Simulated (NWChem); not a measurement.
```tsv
	SMILES	formula	geometry optimised at
A	[F][In]([F])[SH]	InHSF2	PBE0/def2-SVP
B	[NH2][Mo](=[O])([Cl])=[O]	MoNH2O2Cl	PBE0/def2-SVP
C	Cl/C=C\I	C2H2ClI	PBE0/def2-SVP
D	[CH3][SnH2][CH3]	C2H8Sn	PBE0/def2-SVP
```

### Question
Rank by dipole moment, lowest first, as NWChem gives it at TPSS/3-21G, non-relativistic. Flexible species stand in one conformer each, which need not be the lowest.

### Answer
D (0.83 D), A (1.19 D), C (1.73 D), B (4.47 D)
